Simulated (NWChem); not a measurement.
|  | SMILES | formula | geometry optimised at |
|---|---|---|---|
| A | [SiH3][Be][SiH3] | BeSi2H6 | B3LYP/6-31G* (spherical d) |
| B | [OH][Zn][Br] | ZnHOBr | PBE-D3(BJ)/def2-SVP |
| C | [SiH3][SbH2] | SiSbH5 | PBE0/def2-SVP |
| D | [SeH][Mg][Br] | MgHSeBr | PBE-D3(BJ)/def2-SVP |

Rank by dipole moment, lowest first, as NWChem gives it at PBE/def2-TZVP; def2 core potentials past Kr. Flexible species stand in one conformer each, which need not be the lowest.

A (0.00 D), C (0.27 D), D (0.90 D), B (1.55 D)
